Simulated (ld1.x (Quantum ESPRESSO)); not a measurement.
**Building the PAW potential for palladium (PBE, scalar-relativistic).**

ld1.x (Quantum ESPRESSO) 7.5 input, shortened:

```
&input
   title='Pd', zed=46., rel=1, dft='PBE', iswitch=3,
   config='[Kr] 4d7 5s0 5p0'
 /
 &inputp
   pseudotype=3, lpaw=.true., tm=.true., lloc=-1, rcloc=1.60,
   nlcc=.false.,
   which_augfun='PSQ', rmatch_augfun_nc=.true.
 /
6
5S  1  0   0.00   0.00  1.80  2.25  0.0
5S  1  0   0.00   0.60  1.80  2.25  0.0
5P  2  1   0.00   0.00  2.10  2.30  0.0
5P  2  1   0.00  -1.20  2.10  2.30  0.0
4D  3  2   7.00   0.00  1.40  1.80  0.0
4D  3  2   0.00  -2.60  1.40  1.80  0.0
 &test
   configts(1)='4d7 5s0 5p0'
 /
```

Is a potential produced?

No. ld1.x (Quantum ESPRESSO) 7.5 stopped with "new_paw_hamiltonian: negative rho": the spherical valence density built from the smooth waves and the augmentation charge turned negative at some radius.

The run behind this lasted 0.68 s of wall time on one thread (processor not recorded).
